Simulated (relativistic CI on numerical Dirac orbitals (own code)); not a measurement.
## What each ingredient does to the levels of Mt⁴²⁺

Base calculation: Dirac-Coulomb-Breit CI, orbitals from a KLI potential per configuration, model QED, unscaled Slater integrals.

Configurations in the expansion (outside the closed core [Kr] 4d10): 4f¹⁴5s²5p⁵, 4f¹⁴5s5p⁶, 4f¹⁴5s²5p⁴5d, 4f¹⁴5s²5p⁴5f, 4f¹⁴5s5p⁵5d, 4f¹⁴5s²5p⁴5g, 4f¹⁴5s5p⁵5f, 4f¹⁴5s²5p³5d5f, 4f¹⁴5s5p⁵5g, 4f¹⁴5s²5p⁴6s, 4f¹³5s²5p⁶, 4f¹⁴5p⁶5d, 4f¹⁴5s5p⁴5d². Double excitations out of closed p, d and f shells are left out; levels of such configurations are missing from the list, as are those of other unlisted configurations, and high levels can miss mixing partners.

The lowest level and the first level of each name with at least 55 % of one term (blank where a level has no safe partner in the second run):

| Level | Base (eV) | Shift (eV) |
| --- | --- | --- |
| 4f¹⁴5s²5p⁵ ²P°3/2 | 0.000 | 0.000 |
| 4f¹⁴5s²5p⁴5d ²D3/2 | 164.116 | +1.007 |
| 4f¹⁴5s²5p⁴5d ⁴F9/2 | 190.030 | +1.072 |
| 4f¹⁴5s²5p⁴5d ²P1/2 | 193.816 | +2.565 |
| 4f¹⁴5s²5p⁵ ²P°1/2 | 216.856 | +0.598 |
| 4f¹⁴5s5p⁶ ²S1/2 | 326.468 | +7.591 |
| 4f¹⁴5s²5p⁴5d ⁴D1/2 | 364.789 | +1.529 |
| 4f¹⁴5s²5p⁴5d ²G7/2 | 372.887 | +1.973 |
| 4f¹⁴5s²5p⁴5f ⁴D°1/2 | 396.257 | +0.502 |
| 4f¹⁴5s²5p⁴5f ⁴G°11/2 | 404.957 | -0.428 |
| 4f¹⁴5s²5p⁴5d ²G9/2 | 408.675 | +1.795 |
| 4f¹⁴5s²5p⁴5f ²F°7/2 | 412.235 | -0.276 |
| 4f¹⁴5s5p⁵5d ⁴P°1/2 | 477.968 | -0.693 |
| 4f¹⁴5s5p⁵5d ⁴P°3/2 | 482.791 | -1.016 |
| 4f¹⁴5s²5p⁴6s ⁴P5/2 | 484.318 | -0.640 |
| 4f¹⁴5s²5p⁴6s ²P3/2 | 487.039 | -0.593 |
| 4f¹⁴5s²5p⁴6s ²S1/2 | 493.475 | -0.619 |
| 4f¹⁴5s5p⁵5d ²P°1/2 | 497.687 | -1.689 |
| 4f¹⁴5s5p⁵5d ²F°5/2 | 498.825 | -1.624 |
| 4f¹⁴5s5p⁵5d ⁴F°9/2 | 516.045 | -0.245 |
| 4f¹⁴5s5p⁵5d ⁴D°7/2 | 523.763 | -0.243 |
| 4f¹⁴5s5p⁵5d ²F°7/2 | 533.822 | -0.604 |

At this charge energies of transitions that change n are usually good to better than 1 %, and those within a shell (Δn = 0) to a few per cent.

Q: One thing was changed in a second run, which moved the levels as shown. Which?
A. Breit term removed
B. P86 correlation estimate
C. configuration mixing switched off
D. QED terms removed

A: C. Configuration mixing switched off. Without mixing, levels that were pushed by configurations of the same parity and J return to their single-configuration places.

LS names give the leading component of a level, which can be under half, so a name can repeat, a term be missing and a line seem to break the LS rules.

Time and hardware: of two timed runs behind this, the shorter took 0.99 s of wall time and the longer 1 s, on one thread of Arm Neoverse V2. The hosts were shared, so the times are rough.
